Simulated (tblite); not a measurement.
Species: C6H7NS.
Structure used (GFN2-xTB), in Å, numbered top down from 1:
```
atom  x, y, z in Å
N1     1.872    1.767    1.689
C2     1.321    0.994    1.051
C3     0.650    0.022    0.233
S4     1.937   -1.225   -0.262
C5    -0.472   -0.711    1.004
C6    -1.649   -0.636    0.082
C7    -1.409    0.099   -0.989
C8    -0.021    0.663   -1.003
H9     2.833   -0.340   -0.699
H10   -0.188   -1.742    1.226
H11   -0.684   -0.215    1.956
H12   -2.569   -1.140    0.320
H13   -2.096    0.308   -1.790
H14   -0.038    1.754   -0.918
H15    0.509    0.408   -1.923
```

Calculated harmonic vibrations of the isolated species, GFN2-xTB (tblite), most abundant isotopes, no scaling. This tight-binding method is rough: wavenumbers can miss measured ones by several per cent, in bad cases by 10 to 20. Modes of hydrogen on sulfur can be 10 to 20 % off. One conformer, not necessarily the lowest.

Harmonic wavenumbers (cm⁻¹): 32.4, 139.1, 155.9, 176.9, 261.2, 304.8, 362.2, 456.3, 506.3, 540.5, 673.8, 743.5, 750.1, 817.8, 837.1, 874.0, 935.4, 1000.0, 1002.4, 1038.4, 1093.9, 1103.5, 1108.7, 1126.6, 1200.6, 1263.9, 1288.7, 1294.3, 1451.3, 1455.1, 1706.2, 2394.0, 2422.8, 2940.5, 2944.5, 2976.2, 2978.9, 3123.1, 3138.5.

A = 2371, B = 1575, C = 1254 MHz; mass 125.030 u (most abundant isotopes); point group C1, symmetry number 1.

Zero-point energy?

Half the sum of the wavenumbers: 24310 cm⁻¹ = 290.81 kJ/mol.

What is S at 298.15 K and 1 bar for an ideal gas of classical rigid rotors and harmonic oscillators?

Translation 169.08, rotation 119.74, vibration 91.05: S = 379.9 J/(mol K).

And Cp and H(298.15 K) − H(0)?

Cp = 133.72 J/(mol K), of which vibrations give 100.46 (their classical limit is 39 R = 324.3); H(298.15 K) − H(0) = 24.37 kJ/mol without the zero-point energy, 14.45 from vibrations.

What must be added to the electronic energy to get the Gibbs energy at 298.15 K and 1 bar?

ZPE + [H(298.15 K) − H(0)] − T·S = 290.81 + 24.37 − 113.26 = 201.92 kJ/mol.

Blend soft modes into free rotors: weight 1/[1 + (100 cm⁻¹/ν̃)⁴] for the oscillator and the rest for a rotor with moment μB/(μ + B), μ = h/(8π²ν), B = 10⁻⁴⁴ kg m². What vibrational entropy results?

83.68 J/(mol K) in place of 91.05, which changes −T·S at 298.15 K by +2.20 kJ/mol.

How do the functions run with temperature in this model?

| T (K) | S (J/(mol K)) | Cp (J/(mol K)) | H − H(0) (kJ/mol) | G − H(0) (kJ/mol) | ln q(vib) |
| --- | --- | --- | --- | --- | --- |
| 100 | 278.6 | 65.3 | 4.80 | -23.06 | 1.37 |
| 200 | 334.0 | 98.5 | 12.98 | -53.82 | 3.23 |
| 300 | 380.7 | 134.4 | 24.61 | -89.60 | 5.16 |
| 500 | 464.7 | 196.1 | 58.04 | -174.32 | 9.13 |
| 800 | 570.4 | 252.6 | 126.18 | -330.17 | 14.95 |
| 1000 | 629.5 | 276.4 | 179.21 | -450.30 | 18.58 |

q(vib) and H(0) count from the zero-point level.

Which modes carry the vibrational entropy at 298.15 K?

32.4 cm⁻¹: 23.75; 139.1 cm⁻¹: 11.78; 155.9 cm⁻¹: 10.87; 176.9 cm⁻¹: 9.88; 261.2 cm⁻¹: 6.92; 304.8 cm⁻¹: 5.82 J/(mol K); the other 33 give 22.03 together.

Hindered rotation and anharmonicity are outside this model. Other conformers, if any are populated, would add a mixing term that is left out. The structure is chiral; the term R ln 2 for an equal mix with its mirror image is left out.
